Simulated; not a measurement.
A set of 12 reactions (isomerisation), with CCSD(T)/CBS values in kJ/mol:

```
                                   reaction      ΔE
                  `CS[SiH2]N` → `[SiH3]NCS`   141.6
    `Cc1cccc(C(=O)O)c1` → `CC(=O)Oc1ccccc1`    57.8
                `BC(C)(Cl)Cl` → `CC(Cl)BCl`  -152.7
                `CC(Cl)OCF` → `COC(C)(F)Cl`    10.5
                  `CS[SiH2]N` → `NC[SiH2]S`    94.6
                        `COCCF` → `CCC(O)F`   -99.5
        `BN(C=C)[SiH2]C` → `BN([SiH3])CC=C`    61.0
         `FC(F)C#CC(F)F` → `FC(F)=CC=C(F)F`   -71.4
             `COB(C)[SiH3]` → `B[SiH](C)CO`   178.5
      `FC(F)C#CC(F)F` → `F/C=C(F)/C(F)=C/F`    -3.8
`FC1=CO[SiH2][SiH2]1` → `O[SiH2]C#C[SiH2]F`  -226.4
        `CO[Si]1(S)C=N1` → `C#C[Si](N)(O)S`  -185.4
```

Isolated molecules relaxed with PBE0-D4/def2-TZVP; ΔE leaves out vibrations. CBS: MP2 limit from def2 TZ/QZ plus the TZ coupled-cluster correction, frozen cores. DFT in def2-TZVPP. B3LYP here is the variant with VWN-RPA as its local correlation; programs differ in this. One conformer a species, not always the lowest. Close contacts that the SMILES don't draw, and that count in the energies: Cl···B 2.11 Å in `BC(C)(Cl)Cl`; B···Cl 2.43 Å in `CC(Cl)BCl`.

(1) Give the mean, mean absolute and largest difference (level minus CCSD(T)/CBS, kJ/mol) for: PBE-D4, PBE0-D4, B3LYP-D4, ωB97X-V, ωB97M-V, PBE, r2SCAN, PBE0, CCSD(T)/def2-TZVPP, HF/def2-QZVPP, MP2/def2-QZVPP, HF/CBS(def2), MP2/CBS(def2), CCSD/CBS(def2). (An estimate is asked.)

The largest T1 diagnostic in the set is 0.015, for `FC1=CO[SiH2][SiH2]1` (customary mark 0.02).

CCSD(T)/CBS is a level of theory with its own doubt, and the functionals carry their triple-zeta basis error, so these figures describe this set and don't rank the functionals.

## Answers

(1) The calculation gave: 
| level | mean | mean absolute | largest |
| --- | --- | --- | --- |
| PBE-D4 | 5.0 | 17.3 | 70.7 |
| PBE0-D4 | 4.1 | 13.4 | 61.7 |
| B3LYP-D4 | 0.8 | 9.0 | 24.3 |
| ωB97X-V | 3.2 | 9.5 | 41.1 |
| ωB97M-V | 1.2 | 6.1 | 21.9 |
| PBE | 4.7 | 16.7 | 64.6 |
| r2SCAN | 1.5 | 11.8 | 36.1 |
| PBE0 | 3.8 | 12.8 | 56.6 |
| CCSD(T)/def2-TZVPP | 0.6 | 3.1 | 6.9 |
| HF/def2-QZVPP | -3.5 | 10.3 | -29.9 |
| MP2/def2-QZVPP | 0.6 | 7.5 | -26.4 |
| HF/CBS(def2) | -3.6 | 10.3 | -30.2 |
| MP2/CBS(def2) | 0.5 | 8.4 | -27.5 |
| CCSD/CBS(def2) | -1.0 | 2.3 | -5.9 |

Wall times of runs on species here (10 to 18 atoms): PBE-D4/def2-TZVPP single point (22 runs), 0.95 to 6.5 s each on 2 to 4 threads, plus one NVIDIA H100 GPU for 2 of the runs; wB97X-V/def2-TZVPP single point (22 runs), 2.5 to 18 s each on 2 to 4 threads, plus one NVIDIA H100 GPU for 2 of the runs; MP2/def2-QZVPP single point (22 runs), 7 to 79 s each on 2 to 4 threads, plus one NVIDIA H100 GPU for 2 of the runs; PBE0-D4/def2-TZVP vibrational analysis (18 runs), 52 s to 8.4 min each on 4 threads. They ran on various AMD EPYC, Arm Neoverse and Intel Xeon processors. The hosts and some GPUs were shared, and the program was a development build.
